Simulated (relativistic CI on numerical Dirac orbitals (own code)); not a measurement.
## Cn XXXV: sensitivity of the levels to the model

Base calculation: Dirac-Coulomb-Breit CI, separate exchange-only KLI orbitals for each configuration, a model potential for QED, unscaled Slater integrals.

Configuration list (outside the closed core [Kr] 4d10 4f14): 5s²5p⁶5d¹⁰, 5s²5p⁶5d⁹5f, 5s²5p⁶5d⁹6s, 5s²5p⁶5d⁹5g, 5s²5p⁵5d¹⁰5f, 5s²5p⁶5d⁹6p, 5s²5p⁵5d¹⁰5g, 5s5p⁶5d¹⁰5f, 5s²5p⁶5d⁹6d. Double excitations out of closed p, d and f shells are left out; levels of such configurations are missing from the list, as are those of other unlisted configurations, and high levels can miss mixing partners.

Variants: (1) configuration mixing switched off. Shifts of the energy above 5s²5p⁶5d¹⁰ ¹S0, in eV, for the lowest level and the first level of each name with at least 55 % of one term (blank where a level changes its place among those of its configuration and J or its character, or is not in the variant):

| Level | Base | Δ(1) |
| --- | --- | --- |
| 5s²5p⁶5d¹⁰ ¹S0 | 0.000 | 0.000 |
| 5s²5p⁶5d⁹5f ³P°0 | 196.351 | -0.010 |
| 5s²5p⁶5d⁹5f ³P°1 | 199.101 | -0.004 |
| 5s²5p⁶5d⁹5f ³H°5 | 202.294 | +0.215 |
| 5s²5p⁶5d⁹5f ³F°3 | 205.114 | +0.081 |
| 5s²5p⁶5d⁹5f ³H°6 | 209.731 | +0.284 |
| 5s²5p⁶5d⁹5f ³F°4 | 213.925 | +0.091 |
| 5s²5p⁶5d⁹5f ³G°5 | 215.477 | +0.063 |
| 5s²5p⁶5d⁹5f ³D°1 | 223.157 | +0.022 |
| 5s²5p⁶5d⁹6s ³D3 | 236.340 | +0.025 |
| 5s²5p⁶5d⁹6s ¹D2 | 237.891 | +0.079 |
| 5s²5p⁶5d⁹5f ³H°4 | 238.176 | +0.160 |
| 5s²5p⁶5d⁹5f ³G°3 | 244.297 | +0.029 |
| 5s²5p⁶5d⁹6s ³D1 | 273.303 | +0.036 |
| 5s²5p⁶5d⁹6s ³D2 | 274.295 | +0.053 |
| 5s²5p⁶5d⁹5f ¹P°1 | 275.802 | +0.570 |
| 5s²5p⁶5d⁹6p ³F°2 | 326.311 | -0.029 |
| 5s²5p⁶5d⁹6p ³F°4 | 383.250 | -0.010 |
| 5s²5p⁶5d⁹6p ¹P°1 | 384.586 | -0.010 |
| 5s²5p⁶5d⁹6p ³D°3 | 386.022 | -0.010 |
| 5s²5p⁵5d¹⁰5f ³D1 | 404.060 | +11.420 |
| 5s²5p⁶5d⁹6p ³P°0 | 418.468 | -0.010 |

At this charge energies of transitions that change n are usually good to better than 1 %, and those within a shell (Δn = 0) to a few per cent.

Ionisation energy from the two ground configurations alone: base 1194.4 eV.

LS names give the leading component of a level, which can be under half, so a name can repeat, a term be missing and a line seem to break the LS rules.

Two timed runs behind this needed 1.3 s of wall time each, on one thread of Arm Neoverse N1. The hosts were shared with other jobs, which can slow a run.
